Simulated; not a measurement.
Energy profile

The step: CH₅B ([BH2][CH3]) + H₂O + HF → BH₃O ([BH2][OH]) + CH₄ + HF; bonds formed: C2–H7, H5–F8; dative contacts that become bonds: B1–O6; bonds broken: B1–C2, H5–O6, H7–F8 (atoms numbered as in the saddle structure below).

B1  (-0.703, -0.477, 0.195)
C2  (0.860, -0.627, -0.644)
H3  (-1.557, -0.177, -0.600)
H4  (-0.806, -1.563, 0.694)
H5  (-0.134, 1.440, 0.710)
O6  (-0.604, 0.590, 1.305)
H7  (0.509, 0.600, -0.507)
F8  (0.474, 1.879, -0.223)
H9  (1.427, -0.053, -1.397)
H10  (0.437, -1.435, -1.240)
H11  (1.580, -0.991, 0.083)
H12  (-1.483, 0.814, 1.623)
(Å)

Electronic energies by CCSD(T) at an estimated basis limit (MP2 extrapolated from triple and quadruple zeta, plus CCSD(T) − MP2 in triple zeta), on PBE0-D4/def2-TZVP structures; CH₈BFO, singlet; no counterpoise correction. Program: an electronic-structure code. Basis: def2-TZVPP and def2-QZVPP. Cores are frozen in the correlated methods. Extrapolation: Hartree–Fock as exp(−7.88 √X), correlation as X^−2.97.

**Question.** Give the profile in kJ/mol, counted from the separated reactants. (An estimate is asked for; the value comes from the calculation.)

**Answer.** Computed:
```tsv
point	kJ/mol
separated: CH₅B (linked as [BH2][CH3]; B1, C2, H3, H4, H9, H10, H11; singlet) + H₂O (H5, O6, H12; singlet) + HF (H7, F8; singlet)	0.0
start structure	-73.8
saddle	29.7
end structure	-177.1
separated: BH₃O (linked as [BH2][OH]; B1, H3, H4, O6, H12; singlet) + CH₄ (C2, H7, H9, H10, H11; singlet) + HF (H5, F8; singlet)	-142.4
```

The T1 diagnostic stays at or below 0.014.

For scale, one of the runs: CCSD(T)/def2-TZVPP, 236 basis functions, launched by `dft run in.yaml --threads 4 --pin off --events-out ev --progress --plain --max-ram 9574MiB`. Time: 2.5 min of wall clock on 4 CPU threads of an Intel Xeon; the host was shared. Peak host memory: 4.7 GiB.
